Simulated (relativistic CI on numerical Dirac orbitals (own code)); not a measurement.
## Radial parameters of Lr56+

These numbers are calculated, not measured: Dirac-Coulomb-Breit CI, separate exchange-only KLI orbitals for each configuration, a model potential for QED, unscaled Slater integrals (own radial code, finite nucleus).

Slater integrals F^k, G^k are unscaled and averaged over j, outside the closed core [Ar] 3d10; ζ comes from projecting the Hamiltonian with its Breit term on Σ l·s of the shell.

- 4s2 4p6 4d10 4f: ζ(4f) = 67593 cm⁻¹; <r>(4f) = 0.2497, <r^2>(4f) = 0.07052 (bohr units).
- 4s2 4p6 4d9 4f2: ζ(4d) = 309370, F^2(4f,4f) = 428500, F^4(4f,4f) = 281890, F^6(4f,4f) = 207020, F^2(4d,4f) = 370130, F^4(4d,4f) = 239690, G^1(4d,4f) = 361770, G^3(4d,4f) = 254570, G^5(4d,4f) = 188610, ζ(4f) = 67192 cm⁻¹; <r>(4d) = 0.2719, <r^2>(4d) = 0.08475, <r>(4f) = 0.25, <r^2>(4f) = 0.07069 (bohr units).
- 4s2 4p5 4d10 4f2: ζ(4p) = 2.7943e+06, F^2(4f,4f) = 428480, F^4(4f,4f) = 281870, F^6(4f,4f) = 207010, F^2(4p,4f) = 377200, G^2(4p,4f) = 290940, G^4(4p,4f) = 215450, ζ(4f) = 67018 cm⁻¹; <r>(4p) = 0.2684, <r^2>(4p) = 0.08212, <r>(4f) = 0.25, <r^2>(4f) = 0.0707 (bohr units).

Averages of the first 10 configurations, taken without configuration mixing, which lowers the lowest level and can move excited configurations by several eV; other configurations of the list can lie among them:

| Configuration | Parity | States | Average energy above the lowest level (eV) |
| --- | --- | --- | --- |
| 4s2 4p6 4d10 4f | odd | 14 | 17.6 |
| 4s2 4p6 4d9 4f2 | even | 910 | 427.7 |
| 4s2 4p5 4d10 4f2 | odd | 546 | 976.3 |
| 4s2 4p6 4d10 5s | even | 2 | 657.7 |
| 4s2 4p4 4d10 4f3 | odd | 5460 | 1936.5 |
| 4s2 4p6 4d10 5p | odd | 6 | 895.9 |
| 4s 4p6 4d10 4f2 | even | 182 | 1530.4 |
| 4s2 4p6 4d9 4f 5s | odd | 280 | 1062.7 |
| 4s2 4p6 4d8 4f2 5s | even | 8190 | 1471.9 |
| 4s2 4p6 4d10 5d | even | 10 | 1134.8 |

The calculation behind this needed 1.2 s (wall time) on one thread (processor not recorded).
